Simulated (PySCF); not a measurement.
**Orbital levels and atomic charges: C10H38F4Mg8O4Se11**

System: C10H38F4Mg8O4Se11.

Cartesian coordinates (Å):
```
  1 Mg   -2.626   -0.511    0.924
  2 Mg   -2.865    1.098   -2.072
  3 Mg    0.021   -0.907   -2.277
  4 Mg    1.523    0.736    0.924
  5 Mg    1.900   -2.612   -0.377
  6 Mg   -1.205   -1.052    4.177
  7 Mg   -0.715   -3.075    1.421
  8 Mg    0.113    2.803   -1.742
  9 Se   -3.321   -0.133    3.227
 10 Se   -1.873    2.069    0.028
 11 Se   -0.271   -0.858    0.168
 12 Se   -2.238   -0.959   -3.335
 13 Se   -1.908    3.279   -3.058
 14 Se    1.565    0.967   -2.895
 15 Se    3.389   -0.642   -0.214
 16 Se    1.011    0.011    3.266
 17 Se    1.561    3.174    0.301
 18 Se    0.459   -4.604   -0.161
 19 Se   -0.741   -3.480    3.832
 20 C    -1.753    3.917   -4.913
 21 H    -1.400    3.133   -5.577
 22 H    -1.062    4.754   -4.945
 23 H    -2.734    4.248   -5.240
 24 C     3.402    3.309   -0.358
 25 H     4.039    3.588    0.475
 26 H     3.455    4.076   -1.124
 27 H     3.745    2.363   -0.773
 28 C     4.718   -1.023    1.173
 29 H     5.295   -0.120    1.348
 30 H     5.378   -1.810    0.823
 31 H     4.249   -1.334    2.104
 32 C    -2.028   -0.238   -5.140
 33 H    -1.610    0.766   -5.127
 34 H    -3.008   -0.208   -5.607
 35 H    -1.376   -0.891   -5.713
 36 C    -2.841    3.772    0.271
 37 H    -3.853    3.691   -0.117
 38 H    -2.321    4.571   -0.252
 39 H    -2.879    3.998    1.332
 40 C     1.372    1.119   -4.842
 41 H     0.671    1.909   -5.098
 42 H     1.028    0.180   -5.265
 43 H     2.345    1.359   -5.259
 44 C     1.328   -5.854    1.066
 45 H     1.486   -5.411    2.047
 46 H     2.284   -6.156    0.651
 47 H     0.686   -6.724    1.166
 48 C    -2.961    1.763    3.533
 49 H    -2.064    2.095    3.012
 50 H    -2.835    1.918    4.600
 51 H    -3.812    2.339    3.184
 52 C     1.940    0.673    4.865
 53 H     2.932    0.235    4.924
 54 H     1.358    0.387    5.737
 55 H     2.022    1.755    4.823
 56 C    -2.538   -4.249    3.963
 57 H    -3.230   -3.751    3.290
 58 H    -2.887   -4.149    4.986
 59 H    -2.480   -5.303    3.707
 60 O     3.785   -3.955    0.680
 61 H     3.468   -3.600    1.522
 62 H     4.547   -4.505    0.869
 63 O     1.985   -2.637    2.473
 64 H     1.736   -1.667    2.816
 65 H     1.996   -3.143    3.292
 66 O    -4.993    1.306   -2.153
 67 H    -5.945    1.417   -2.146
 68 H    -4.793    0.601   -1.494
 69 O     1.838    4.058   -3.120
 70 H     2.155    3.135   -3.206
 71 H     2.368    4.603   -3.704
 72 F    -2.566   -2.499    1.324
 73 F    -3.749   -0.257   -0.600
 74 F    -0.960   -0.541    5.853
 75 F     1.289   -2.317   -2.272
```

Method: PBE/def2-SVP, gas phase, PySCF, fitting set def2-universal-JFIT, grid level 1.

The bonding changed from the starting structure during the optimisation; the coordinates given are those used. Spin-orbit coupling is left out, which matters for the heavier atoms here.

**Question.** Give the orbital energies near the gap.

**Answer.** 
```
orbital     eV
 HOMO-4  -5.46
 HOMO-3  -5.39
 HOMO-2  -5.36
 HOMO-1  -5.28
   HOMO  -5.21
   LUMO  -1.48
 LUMO+1  -1.17
 LUMO+2  -1.02
 LUMO+3  -0.97
```

**Question.** Give the partial charges of the non-hydrogen atoms.

**Answer.** 
```csv
atom,Mulliken,IAO,Hirshfeld
Mg1,0.48,1.49,0.28
Mg2,0.15,1.44,0.27
Mg3,0.52,1.44,0.28
Mg4,0.43,1.38,0.24
Mg5,0.26,1.46,0.31
Mg6,0.34,1.48,0.25
Mg7,0.39,1.44,0.28
Mg8,0.09,1.39,0.25
Se9,-0.26,-0.60,-0.09
Se10,-0.18,-0.64,-0.05
Se11,-0.65,-1.40,-0.21
Se12,-0.21,-0.58,-0.08
Se13,-0.15,-0.65,-0.14
Se14,-0.32,-0.59,-0.07
Se15,-0.15,-0.60,-0.10
Se16,-0.33,-0.51,-0.03
Se17,-0.16,-0.60,-0.11
Se18,-0.12,-0.59,-0.10
Se19,-0.32,-0.62,-0.11
C20,-0.12,-0.52,-0.12
C24,-0.11,-0.52,-0.13
C28,-0.09,-0.51,-0.12
C32,-0.12,-0.52,-0.12
C36,-0.07,-0.51,-0.11
C40,-0.11,-0.51,-0.11
C44,-0.09,-0.51,-0.12
C48,-0.11,-0.52,-0.12
C52,-0.09,-0.51,-0.11
C56,-0.10,-0.52,-0.11
O60,-0.18,-0.71,-0.21
O63,-0.23,-0.75,-0.21
O66,-0.20,-0.76,-0.22
O69,-0.17,-0.72,-0.23
F72,-0.38,-0.85,-0.27
F73,-0.40,-0.78,-0.24
F74,-0.41,-0.89,-0.41
F75,-0.38,-0.85,-0.28
```

Timing: the TDDFT PBE/def2-SVP run behind this (75 atoms in its input) took 2.3 min of wall time on 8 threads of Arm Neoverse V2, with a peak memory of 5.8 GiB. The host was shared with other jobs, which can slow a run.
